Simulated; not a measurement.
Values are calculated unless marked as measured or tabulated.
Species: I4+. Configuration: [Kr] 4d10 5s2 5p1. Code: a radial shooting solver on a logarithmic mesh with Libxc functionals. Model: Dirac Kohn-Sham, AM05, spin-unpolarised, spherical densities, point nucleus; open shells fill j = l - 1/2 first.

Normalised radial functions P(r) = r R(r) (large component), r in bohr:

```
   r/bohr * 4s1/2, o 4p3/2, + 4d5/2 (the largest magnitude, 1.27, reaches the edge; | marks zero, & curves that meet)
   0.0022                             &  *
 0.003362                             &   *
 0.005097                             &    *
 0.007788                             +o    *
  0.01181                             + o    *
  0.01804                             +  o  *
  0.02757                             |+ *  o
  0.04179                          *  | +      o
  0.06386                   *         |   +     o
   0.0968                    *        |     o +
   0.1479                       o     |  *        +
   0.2242              o              |           +   *
   0.3426                        o    |+   *
   0.5236       *     +               |                  o
   0.7936  *  +                       |                          o
    1.213            +     *          |            o
    1.838                       +    *|  o
    2.809                            +&
    4.258                             &
    6.507                             &
```

4s1/2: eigenvalue -224.93 eV, 3 radial nodes at r = 0.0339, 0.135, 0.372 bohr, <r> = 0.739 bohr, 90 % of the charge inside 1.07 bohr. 4p3/2: eigenvalue -168.68 eV, 2 radial nodes at r = 0.122, 0.378 bohr, <r> = 0.800 bohr, 90 % of the charge inside 1.17 bohr. 4d5/2: eigenvalue -94.066 eV, 1 radial node at r = 0.355 bohr, <r> = 0.917 bohr, 90 % of the charge inside 1.39 bohr.

Timing: the run behind this took 0.13 s of wall time on one thread (processor not recorded).
